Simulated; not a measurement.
Z-matrix (Å, degrees):
```
Si
O 1 1.6525
H 2 0.9669 1 114.73
H 1 1.4870 2 111.64 3 114.04
Si 1 2.3466 4 109.69 2 -125.30
H 5 1.4815 1 111.08 4 64.00
H 5 1.4817 6 109.57 1 -121.67
H 5 1.4844 6 109.23 7 -119.34
Si 1 2.3509 4 109.26 2 110.86
O 9 1.5316 1 112.27 4 -118.42
H 9 1.4921 10 122.79 3 180.00
```
Charge 0, multiplicity 1.

These are frozen-core CCSD(T)/cc-pVTZ // B3LYP-D3(BJ)/def2-TZVP in values and carry that method's errors.

```
Item                             Value
----------------------  --------------
HF energy               -1020.14600 Ha
MP2 correlation energy     -0.84136 Ha
```

Q: Estimate the CCSD correlation energy, the (T) correction, the total energy and the T1 diagnostic.

A: 
```json
{
 "CCSD correlation energy": "-0.88578 Ha",
 "(T) correction": "-0.03657 Ha",
 "CCSD(T) total energy": "-1021.06836 Ha",
 "T1 diagnostic": "0.018"
}
```
